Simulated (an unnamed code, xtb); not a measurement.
# Two structures of CH3BrCuGa

We compare a, a singlet given by its coordinates, with b, `[CH3][Ga]([Cu])[Br]`, a singlet. Both are isolated molecules in the gas phase, relaxed with r2SCAN-D4/def2-SVP.

a (Å):

```xyz
7

C     0.3687   -2.4438    0.9923
Br    0.8119    1.1988    3.0710
Cu    0.7208   -0.9062    2.0517
Ga   -0.8173    0.6236    1.0239
H     1.0499   -3.2231    1.3870
H    -0.6639   -2.8206    1.0841
H     0.5946   -2.3102   -0.0789
```

Close contacts (Å): C1–Cu3 1.90, Br2–Cu3 2.34, Br2–Ga4 2.68, Cu3–Ga4 2.40, C1–H5 1.11, C1–H6 1.10, C1–H7 1.10.

b (Å):

```xyz
7

C    -0.8770    0.8115   -2.0322
Br    2.5615    0.7411   -2.8642
Cu    0.9195   -2.6626   -2.1318
Ga    0.6195   -0.4464   -2.2800
H    -0.6508    1.4595   -1.1693
H    -1.8351    0.3006   -1.8570
H    -0.9598    1.4566   -2.9215
```

Question: Estimate which is lower in electronic energy at CCSD(T)/def2-SVP + ΔMP2/def2-TZVPP, and by roughly how much.

Answer: The CCSD(T)/def2-SVP + ΔMP2/def2-TZVPP calculation puts structure a lower, by 2.7 kcal/mol.

Level by level:

| level | geometry | E(b) − E(a) (kcal/mol) | departure from the last row (kcal/mol) | job, with rough time for the two |
| --- | --- | --- | --- | --- |
| GFN2-xTB | GFN2-xTB | +19.7 | +17.1 | optimisation |
| HF/STO-3G | GFN2-xTB | −74.0 | −76.6 | single point, 18 s |
| r2SCAN-D4/def2-SVP//GFN2-xTB | GFN2-xTB | +8.9 | +6.3 | single point, 7.8 s |
| r2SCAN-D4/def2-SVP | r2SCAN-D4/def2-SVP | +12.0 | +9.3 | optimisation, 2.6 min |
| HF/def2-SVP | r2SCAN-D4/def2-SVP | −15.9 | −18.6 | part of the CCSD(T) run |
| MP2/def2-SVP | r2SCAN-D4/def2-SVP | +6.7 | +4.0 | part of the CCSD(T) run |
| CCSD(T)/def2-SVP | r2SCAN-D4/def2-SVP | +4.0 | +1.3 | single point |
| CCSD(T)/def2-SVP + ΔMP2/def2-TZVPP | r2SCAN-D4/def2-SVP | +2.7 |  | single point, 2.1 min |

HF/STO-3G, HF/def2-SVP put the two in the other order. The largest departure from CCSD(T)/def2-SVP + ΔMP2/def2-TZVPP is that of HF/STO-3G, 76.6 kcal/mol. The last row adds to CCSD(T) the change of the MP2 difference between the two basis sets, here −1.3 kcal/mol.

With harmonic frequencies from r2SCAN-D4/def2-SVP (ideal gas, rigid rotor, one conformer each, 200 K, 1 atm): on the last row, ΔE + ΔZPE = +3.1 kcal/mol. A mode under 50 cm⁻¹ makes harmonic enthalpies and free energies unreliable, so none is given.

The T1 diagnostic of structure a is large, so the coupled-cluster value is less sure. The correlated steps freeze 24 core orbitals; the filled d shell of Br and Ga is correlated; the last core shell of Cu is correlated, in a basis made for valence electrons. Codes used: unnamed code, xtb 6.7.1; the last row on 2 threads of Arm Neoverse V1 on a shared host.
